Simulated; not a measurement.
The same path of BClFH₃O (7 atoms, charge 0, multiplicity 1) was run twice with different band settings. Lost on the way: B1–H2, O5–H7. Made: H2–H7.

These are results of RKS BLYP-D4/def2-SVP, not measurements.

Relaxed end points:

```xyz
7
Properties=species:S:1:pos:R:3
B 0.047 0.060 0.226
H 0.403 0.829 1.089
Cl 1.201 -0.130 -1.219
F -1.279 0.029 -0.106
O 0.237 -1.528 0.963
H 0.794 -1.988 0.289
H -0.657 -1.933 0.888
```

```xyz
7
Properties=species:S:1:pos:R:3
B 0.131 -0.712 -0.617
H -0.109 0.501 2.266
Cl 1.356 0.418 -1.215
F -1.165 -0.385 -0.732
O 0.519 -1.883 -0.055
H -0.243 -2.428 0.223
H 0.255 -0.173 2.262
```

Common settings: movable images 5; climbing image yes; spring 5.0 eV/Å²; optimiser quadratic models (default); force threshold 0.05 eV/Å; iteration limit 60; end points relaxed.

| run | start path |
| --- | --- |
| 1 | through a guess of the saddle point |
| 2 | straight line |

Problem. What does each run give, and how far can it be trusted?

Solution. Run 1: converged after 18 iterations, highest image 1.057 eV above the first end. Neighbouring images differ by up to 1.7 eV, so the band resolves the path poorly. A vibrational analysis at the climbing image gives one clearly imaginary mode, 1329i cm⁻¹: a first-order saddle point.
Run 2: converged after 22 iterations, highest image 1.057 eV above the first end. Neighbouring images differ by up to 1.7 eV, so the band resolves the path poorly. Another band between the same ends (5 images) ends at a top of the same energy, where a vibrational analysis finds 1 clearly imaginary mode.
The orbitals stay closed-shell, which can raise the energy where a bond breaks towards radicals; this wasn't checked here.

Wall time of the runs: BLYP-D4/def2-SVP vibrational analysis, 50 s; BLYP-D4/def2-SVP relaxation (2 runs, 7 atoms), 19 to 82 s each; BLYP-D4/def2-SVP path search (2 runs, 7 atoms), 3 to 3.7 min each. They ran on one thread of Arm Neoverse V1. Launch command: `dft run input.yaml --threads 1 --pin off --max-ram 2048MiB --backend cpu --events-out ev --progress --plain --runs-dir out`. The times give a sense of scale, and aren't a controlled comparison. The hosts were shared, and the program was a development build.
